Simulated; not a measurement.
C2H2BBr, SMILES `BrB1C=C1`: the same geometry under several functionals.

```yaml
crystal:
  periodic: [false, false, false]
  atoms:
    - {symbol: Br, position_ang: [-1.270008, -2.244215, 0.716516]}
    - {symbol: B, position_ang: [-0.370129, -0.670337, 0.206192]}
    - {symbol: C, position_ang: [0.841711, 0.117263, -0.012979]}
    - {symbol: C, position_ang: [-0.343067, 0.708960, -0.277239]}
    - {symbol: H, position_ang: [1.894493, 0.361604, -0.048793]}
    - {symbol: H, position_ang: [-0.710901, 1.662724, -0.629895]}
basis:
  gaussian: {orbitals: def2-TZVPP}
hamiltonian: {xc: {name: r2SCAN0}, dispersion: d4}
output: {orbitals: {seedname: orbitals}}
```

```sh
$ dft run in.yaml --threads 2 --pin off --events-out ev --progress --plain --max-ram 4352MiB
```

Shortened log:

```
Functional definition: r2SCAN0
1060 factors; their error is unknown
mean field evaluation 1: about -72820.8107 eV, gradient 4.9e1 eV
mean field evaluation 2: about -72818.8880 eV, gradient 5.4e1 eV
mean field evaluation 4: about -72826.5445 eV, gradient 2.4e0 eV
mean field evaluation 8: about -72826.5555 eV, gradient 1.1e-1 eV
mean field evaluation 16: about -72826.9901 eV, gradient 3.3e-4 eV
mean field -72826.99005552 eV, -2676.3425206335 hartree, gradient 3.3e-5 eV, S^2 0.000000; 0 other end points of the search recorded, 0 dependent functions left out
reference -72826.99006345 eV, -2676.3425209248 hartree; 27, 27 occupied and 142, 142 virtual orbitals, 1060 factors
Total energy: -72827.02347109 eV, -2676.3437486329 hartree
```

Run time 4.6 s (2 threads of an Arm Neoverse V1 on a shared host); peak host memory 0.37 GiB.

Changing it to `hamiltonian: {xc: {name: BLYP}, dispersion: d4}` (abridged; 2 s):

```
Functional definition: BLYP
mean field evaluation 16: about -72828.8584 eV, gradient 2.0e-4 eV
mean field -72828.85837285 eV, -2676.4111800290 hartree, gradient 3.3e-5 eV, S^2 0.000000
Total energy: -72829.13041694 eV, -2676.4211774650 hartree
```

Changing it to `hamiltonian: {xc: {name: B97M-V}}` (abridged; 8.5 s):

```
Functional definition: B97M-V
mean field evaluation 16: about -72817.3680 eV, gradient 5.5e-6 eV
mean field -72817.36796700 eV, -2675.9889154024 hartree, gradient 1.2e-5 eV, S^2 0.000000
Total energy: -72817.36801808 eV, -2675.9889172797 hartree
```

Changing it to `hamiltonian: {xc: {name: BHLYP}, dispersion: d4}` (abridged; 2.8 s):

```
Functional definition: BHLYP
mean field evaluation 16: about -72827.5739 eV, gradient 9.8e-5 eV
mean field -72827.57394023 eV, -2676.3639780007 hartree, gradient 4.8e-5 eV, S^2 0.000000
Total energy: -72827.73151817 eV, -2676.3697688834 hartree
```

The same input with `hamiltonian: {xc: r2scan, dispersion: d4}` and forces (abridged; 4.2 s):

```
Functional definition: r2SCAN
mean field evaluation 16: about -72827.2504 eV, gradient 2.6e-5 eV
mean field -72827.25043045 eV, -2676.3520892358 hartree, gradient 3.2e-5 eV, S^2 0.000000
Total energy: -72827.27820224 eV, -2676.3531098303 hartree
Atom 0 force    -0.031985    -0.056017     0.018162 eV/Å
Atom 1 force    -0.021651    -0.037886     0.012284 eV/Å
Atom 2 force     0.180820    -0.053478     0.027395 eV/Å
Atom 3 force    -0.148377     0.110605    -0.045909 eV/Å
Atom 4 force     0.007344     0.019930    -0.006661 eV/Å
Atom 5 force     0.013850     0.016845    -0.005271 eV/Å
Dipole moment:     0.207534     0.363006    -0.117702 e Å
```

With the line `hamiltonian: {xc: {name: LC-wPBE}}` (abridged; 2.4 s):

```
Functional definition: LC-wPBE
mean field evaluation 16: about -72817.4873 eV, gradient 3.0e-5 eV
mean field -72817.48734453 eV, -2675.9933024459 hartree, gradient 3.0e-5 eV, S^2 0.000000
Total energy: -72817.48734454 eV, -2675.9933024461 hartree
```
